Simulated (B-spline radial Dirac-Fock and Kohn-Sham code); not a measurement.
## Magnetic form factor of the 5f shell of Am

System: neutral americium, configuration [Rn] 5f7 7s2.

Input file task.json (cfg lists n, l and occupation; rrms is the nuclear radius in fm):

```json
{"items": [{
  "Z": 95,
  "q": 0,
  "cfg": [[1, 0, 2], [2, 0, 2], [2, 1, 6], [3, 0, 2], [3, 1, 6], [3, 2, 10], [4, 0, 2], [4, 1, 6], [4, 2, 10], [4, 3, 14], [5, 0, 2], [5, 1, 6], [5, 2, 10], [5, 3, 7], [6, 0, 2], [6, 1, 6], [7, 0, 2]],
  "A": 243,
  "rrms": 5.9048,
  "do": ["scatter"],
  "s": [0.0, 0.05, 0.1, 0.15, 0.2, 0.25, 0.3, 0.35, 0.4, 0.45, 0.5, 0.6, 0.7, 0.8, 0.9, 1.0, 1.1, 1.2, 1.4, 1.6, 1.8, 2.0, 2.5, 3.0, 3.5, 4.0, 5.0, 6.0],
  "pz": [0, 0.1, 0.2, 0.3, 0.4, 0.5, 0.6, 0.8, 1.0, 1.2, 1.4, 1.6, 1.8, 2.0, 2.5, 3.0, 4.0, 5.0, 7.0, 10.0, 15.0, 20.0, 30.0, 40.0, 60.0, 100.0],
  "hv_scatter": [1000, 2000, 5000, 8047.8, 10000, 17479.3, 20000, 30000, 50000, 100000, 200000, 500000, 1000000]
}]}
```

Launch: `python xray_run.py task.json out`

Level of theory: configuration-average Dirac-Fock orbitals; a radial finite-basis atomic code. ⟨j_K⟩ is the integral of the 5f radial density with the spherical Bessel function j_K(4πsr), s = sin θ/λ.

Hund's rules give S = 7/2, L = 0, J = 7/2 for 5f7, so g = 2.000, and the dipole approximation is F = ⟨j0⟩ + C₂⟨j2⟩ with C₂ = (2 − g)/g = 0.000.

```
s (Å⁻¹)     ⟨j0⟩     ⟨j2⟩    ⟨j4⟩    ⟨j6⟩  F (dipole)
      0   1.0000   0.0000  0.0000  0.0000      1.0000
   0.05   0.9610   0.0154  0.0001  0.0000      0.9610
    0.1   0.8561   0.0549  0.0019  0.0001      0.8561
   0.15   0.7131   0.1037  0.0075  0.0005      0.7131
    0.2   0.5597   0.1485  0.0177  0.0019      0.5597
   0.25   0.4156   0.1817  0.0315  0.0048      0.4156
    0.3   0.2916   0.2007  0.0470  0.0091      0.2916
   0.35   0.1914   0.2063  0.0624  0.0147      0.1914
    0.4   0.1148   0.2010  0.0761  0.0213      0.1148
   0.45   0.0593   0.1876  0.0872  0.0283      0.0593
    0.5   0.0215   0.1689  0.0954  0.0353      0.0215
    0.6  -0.0155   0.1250  0.1023  0.0479     -0.0155
    0.7  -0.0213   0.0827  0.0986  0.0571     -0.0213
    0.8  -0.0131   0.0484  0.0877  0.0621     -0.0131
    0.9  -0.0010   0.0238  0.0731  0.0629     -0.0010
      1   0.0097   0.0082  0.0575  0.0604      0.0097
    1.1   0.0171  -0.0003  0.0428  0.0555      0.0171
    1.2   0.0211  -0.0037  0.0300  0.0490      0.0211
    1.4   0.0212  -0.0021  0.0117  0.0345      0.0212
    1.6   0.0158   0.0031  0.0023  0.0214      0.0158
```

Radial moments of the shell: ⟨r²⟩ = 2.179, ⟨r⁴⟩ = 11.54, ⟨r⁶⟩ = 142.3 in powers of bohr.

Values without a named source are computed, but for edge energies of neutral atoms, which are taken from tables.
